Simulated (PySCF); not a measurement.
**Working out the ionisation energy of Hg**

Hg [Xe] 4f14 5d10 6s2 (1S) → Hg⁺ [Xe] 4f14 5d10 6s1 (2S). Calculation: PySCF 2.14, in aug-cc-pwCVTZ-PP with ECP60MDF (8s8p7d4f3g, 122 functions); a scalar-relativistic core potential. Frozen: 5s2 5p6. Energies in hartree (1 hartree = 27.21139 eV):

```json
{"part": "UHF", "Hg (lower)": "-152.540747", "Hg⁺ (upper)": "-152.228888"}
{"part": "CCSD correlation", "Hg (lower)": "-0.430680", "Hg⁺ (upper)": "-0.371444"}
{"part": "(T)", "Hg (lower)": "-0.020194", "Hg⁺ (upper)": "-0.014528"}
```

Q: What does Hartree-Fock give?

A: (-152.228888) − (-152.540747) = 0.311859 hartree = 8.486 eV.

Q: What do CCSD and CCSD(T) give?

A: The CCSD correlation energies differ by 0.059236 hartree = 1.612 eV and the triples by 0.005666 hartree = 0.154 eV, so CCSD gives 10.098 eV and CCSD(T) 10.252 eV.

Measured between the centres of the two terms (NIST): 10.438 eV, so CCSD(T) (valence) is off by -0.186 eV.

What remains against the reference includes basis incompleteness, the frozen core and higher excitations.

Run times: of two of the runs behind this (PySCF), the shorter needed 14 s of wall time and the longer 63 s, on 2 threads of Intel Xeon 6975P-C. The hosts were shared with other jobs, which can slow a run. Work shared with other runs, such as the integrals, isn't counted.
